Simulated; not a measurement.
Consider the substitution at a C–O bond: `CC1=CC(C(F)(F)F)=[O+][Ti-]([F])([Cl])([Cl])[O]1` + `[OH][Ti]([OH])([Cl])[Cl]` → `CC1=CC(C(F)(F)F)=[O+][Ti-]([OH])([Cl])([Cl])[O]1` + `[OH][Ti]([F])([Cl])[Cl]`.

Gas-phase electronic energies from the program, PBE0-D4/def2-TZVP geometries. CBS: MP2 limit from def2 TZ/QZ plus the TZ coupled-cluster correction, frozen cores. Functionals use def2-TZVPP. For Ti outer-core shells are correlated without core-valence functions, which leaves a few kJ/mol of doubt a bond. Scalar relativity is left out up to krypton. Each species was taken in one conformer, which may not be the lowest.

```
   level  ΔE (eV)
BHLYP-D4     0.00
    BLYP     0.01
```

What does CCSD(T)/CBS give? (An estimate is asked.)

The calculation gave: -0.03 eV. The listed levels differ from it by 0.03, 0.04 eV.

Largest T1 diagnostic among the species: 0.024, so the coupled-cluster value is less sure than usual.

At CCSD(T), def2-SVP lies −0.05 eV from the extrapolated value and def2-TZVPP −0.01 eV. Leaving LDA and LC-ωPBE aside and taking each functional with its dispersion term where it has one, the values, not all of them listed here, spread over 0.02 eV, from PBE-QIDH to PBE-D4. In def2-TZVPP, CCSD(T) changes the Hartree–Fock value by −0.06 eV (the triples alone add −0.01 eV) and MP2 changes it by −0.07 eV.

CCSD(T)/CBS has its own doubt, a few kJ/mol and more with outer-core shells, so smaller differences from it don't rank the levels.

Wall-clock times of runs on species here (6 to 19 atoms): BHLYP-D4/def2-TZVPP single point (4 runs), 2.1 to 4.8 s each on 4 to 11 threads, plus one NVIDIA H100 GPU for 2 of the runs; CCSD(T)/def2-TZVPP single point (4 runs), 45 s to 4.1 min each on 4 to 11 threads, plus one NVIDIA H100 GPU for 2 of the runs. They ran on various AMD EPYC, Arm Neoverse and Intel Xeon processors. The hosts were shared, and the program was a development build.
